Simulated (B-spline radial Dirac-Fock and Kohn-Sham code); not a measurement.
## The Lβ3 (L1-M3) line from At to Cm

Calculated with a B-spline atomic structure program, using Dirac-Fock energy differences between relaxed states, corrected for Breit and QED terms. Free neutral atoms. The model has no electron correlation.

The screening constant σ is defined by E = 0.1389·Ry·(Z − σ)², the hydrogen-like form of Moseley's law.

```csv
Z,element,computed (eV),tabulated (eV),√E,σ
85,At,14071.7,14073.0,118.62,-1.29
86,Rn,14518.2,14519.0,120.49,-1.65
87,Fr,?,?,?,?
88,Ra,15446.9,15447.0,124.29,-2.41
89,Ac,15929.7,15931.0,126.21,-2.81
90,Th,16424.0,16426.0,128.16,-3.23
91,Pa,16933.5,16931.0,130.13,-3.66
92,U,17454.1,17454.0,132.11,-4.11
93,Np,17990.8,17992.0,134.13,-4.57
94,Pu,18539.7,18541.0,136.16,-5.05
95,Am,19104.3,19110.0,138.22,-5.55
96,Cm,19685.0,19688.0,140.30,-6.06
```

Problem. Estimate the missing row, Fr.

Solution. Computed 14976.7 eV, tabulated 14978.0 eV, √E = 122.38, σ = -2.03.

Tabulated energies: xraylib 4.2 line table, elements in their standard states.
